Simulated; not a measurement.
Results of a calculation; reference values are marked as such.
Question: Numerical settings for neutral fermium, [Rn] 5f12 7s2. Code: a radial shooting solver on a logarithmic mesh with Libxc functionals. Model: Dirac Kohn-Sham, PBEsol, spin-unpolarised, spherical densities, finite nucleus; open shells are shared between the two j in proportion to 2j + 1; Fermi nuclear charge, rms radius 5.89 fm (estimated from 0.836 A^(1/3) + 0.57 fm). The defaults (mesh step 0.008 in ln r, mesh end at 40 bohr or more with all orbitals vanishing there, Anderson mixing 0.5 over 9 steps, residual threshold near 1e-9 with the energy settled to 1e-9 hartree or 1e-11 of itself, here a cap of 83 iterations) give E = -34873.016 hartree and 5f7/2 at -4.033 eV in 16 iterations. Run on one thread of a shared host, so times are rough (Arm Neoverse V1): 0.22 s of CPU time, 0.22 s wall, 16 iterations on 2440 mesh points. One setting is changed at a time: mesh step in ln r 0.12; mesh step in ln r 0.003; mesh step in ln r 0.005; mesh end (bohr) 12; mesh end (bohr) 1; residual threshold 0.01; residual threshold 0.001; mixing 0.01; linear mixing, mixing 0.2; linear mixing, mixing 0.8; mixing history 2; iteration cap 5. Which runs fail to converge, and which converge to a wrong energy?

Answer: Not converged within the cap: mesh step in ln r 0.12; mixing 0.01; linear mixing, mixing 0.2; linear mixing, mixing 0.8; iteration cap 5. Settled on a wrong energy, with an occupied level pushed above zero by the early mesh end: mesh end (bohr) 1 (+488 hartree). Apart from these: no run marked as converged misses the energy by more than 1 mhartree.
